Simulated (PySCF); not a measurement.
# Computed vibrations of [La(H2CO)2]3+

[La(H2CO)2]3+ (singlet). PySCF 2.14.0, RKS B3LYP, La lcecp-1-SVP with ECP46, O def2-SVP, C def2-SVP, H def2-SVP; non-relativistic Hamiltonian with scalar-relativistic core potentials where named; density fitting; no spin-orbit coupling. Central differences of gradients.

```xyz
9

La    0.0000    0.0000    0.0000
O     0.0000    0.0000    2.3221
C     0.0000    0.0000    3.5755
H     0.9614    0.0000    4.1300
H    -0.9614    0.0000    4.1300
O     0.0000    0.0000   -2.3221
C     0.0000    0.0000   -3.5755
H     0.9614    0.0000   -4.1300
H    -0.9614    0.0000   -4.1300
```

Run from Python with OMP_NUM_THREADS=2. Where DIIS fails, smearing, a level shift and second-order steps follow.
It took 68 s on 2 threads of Arm Neoverse V1, on a shared host.

What are the harmonic wavenumbers and infrared intensities?

Modes are labelled in D2h; negative numbers are unstable modes, those under 60 cm⁻¹ near the noise; a finer grid moves soft modes by up to 10 cm⁻¹.
```
cm⁻¹  km/mol  symmetry
-119       –        au
 -46       –       b3u
 -32       –       b2u
 231     0.0       b3g
 238   101.5       b2u
 242     0.0       b2g
 242   115.9       b3u
 333     0.0        ag
 356   133.9       b1u
1202    36.1       b2u
1205     0.0       b3g
1247     9.1       b3u
1247     0.0       b2g
1462   482.5       b1u
1467     0.0        ag
1617   802.7       b1u
1635     0.0        ag
3015     0.0        ag
3015    58.0       b1u
3158    71.9       b2u
3158     0.0       b3g
```

Is this a minimum?

No: 3 unstable; the lowest moves the atoms so:
```
La   0.00  0.00  0.00
O    0.00  0.00  0.00
C    0.00  0.00  0.00
H    0.00  0.50  0.00
H    0.00 -0.50  0.00
O    0.00  0.00  0.00
C    0.00  0.00  0.00
H    0.00 -0.50  0.00
H    0.00  0.50  0.00
```
